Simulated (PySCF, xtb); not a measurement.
# C2HFSi: which of two isomers lies lower

Structure I is `[C]=C=[SiH]F`, a singlet and structure II is `FC=C=[Si]`, a singlet. Both are isolated molecules in the gas phase, relaxed with PBE0-D3(BJ)/def2-SVP.

I (Å):

```xyz
5

C    -2.5458    0.0264    0.3880
C    -1.8085    0.7326   -0.3791
F     0.5630    1.8803   -1.6054
Si   -1.0275    1.7366   -1.4769
H    -1.6088    2.6375   -2.4875
```

II (Å):

```yaml
atoms:
  - { symbol: C, position_ang: [-1.8304, 1.2065, -1.1529] }
  - { symbol: C, position_ang: [-0.5916, 1.6802, -1.1428] }
  - { symbol: F, position_ang: [-2.4820, 0.8116, -0.0692] }
  - { symbol: Si, position_ang: [0.9797, 2.2904, -1.1896] }
  - { symbol: H, position_ang: [-2.4601, 1.0835, -2.0467] }
```

Energies in hartree; the thermal terms are from GFN2-xTB frequencies at re-optimised GFN2-xTB minima (ideal gas, soft modes damped towards free rotors, one conformer each, 298.15 K, 1 atm) and include the zero-point energy:

```
                              I           II
E, CCSD(T)/def2-SVP  −464.888750  −464.892419
    E, MP2/def2-SVP  −464.845933  −464.843704
  E, MP2/def2-TZVPP  −465.308549  −465.292418
  zero-point energy     0.017935     0.021247
       H(298 K) − E     0.023827     0.026763
       G(298 K) − E    −0.009844    −0.006667
```

Problem. Correct the CCSD(T) difference for the basis set by the MP2 change, then work out ΔE, ΔE₀, ΔH and ΔG for I → II in kcal/mol (1 Eh = 627.51 kcal/mol) and the equilibrium ratio [II]/[I].

Solution. 1. Differences II − I: CCSD(T) −0.003669, MP2 in the small set +0.002229, MP2 in the large set +0.016131 Eh.
2. ΔE = −0.003669 + (+0.016131 − (+0.002229)) = +0.010233 Eh = +6.42 kcal/mol.
3. ΔE₀ = ΔE + ΔZPE = +0.010233 + (+0.003312) Eh = +8.50 kcal/mol.
4. ΔH = ΔE + (+0.002936) Eh = +8.26 kcal/mol.
5. ΔG = ΔE + (+0.003177) Eh = +8.41 kcal/mol, so ΔS = (ΔH − ΔG)/T = −2.1 J/(mol K).
6. kT = 0.9442 mEh, so K = [II]/[I] = exp(−ΔG/kT) = exp(−14.20) ≈ 6.8 × 10^−7.

The sums favour I, but ΔE leans on the basis-set step (CCSD(T) alone has the other sign or is under 1 kcal/mol), so the order isn't settled. An error of 1 kcal/mol in ΔG would change K by a factor of 5.4. The basis-set step is large, which makes the value less sure. HF/STO-3G, r2SCAN-D4/def2-SVP, PBE0-D3(BJ)/def2-SVP, CCSD(T)/def2-SVP gave ΔE the other sign. Mirror images and further conformers aren't counted.

As drawn, II has 1 C–F, 1 C–H in place of 1 F–Si, 1 Si–H.

Other levels gave ΔE = +16.0 (GFN2-xTB); −23.8 (HF/STO-3G, GFN2-xTB geometries); −2.6 (r2SCAN-D4/def2-SVP, GFN2-xTB geometries); −6.8 (PBE0-D3(BJ)/def2-SVP); +7.0 (HF/def2-SVP); +1.4 (MP2/def2-SVP); −2.3 (CCSD(T)/def2-SVP) kcal/mol. The correlated steps freeze 8 core orbitals. Programs: PySCF 2.14.0, xtb 6.7.1.

Wall-clock times with 5 atoms in the input: PySCF (10 runs), 0.67 to 26 s each. They ran on 2 threads of Arm Neoverse V1. The hosts were shared with other jobs.
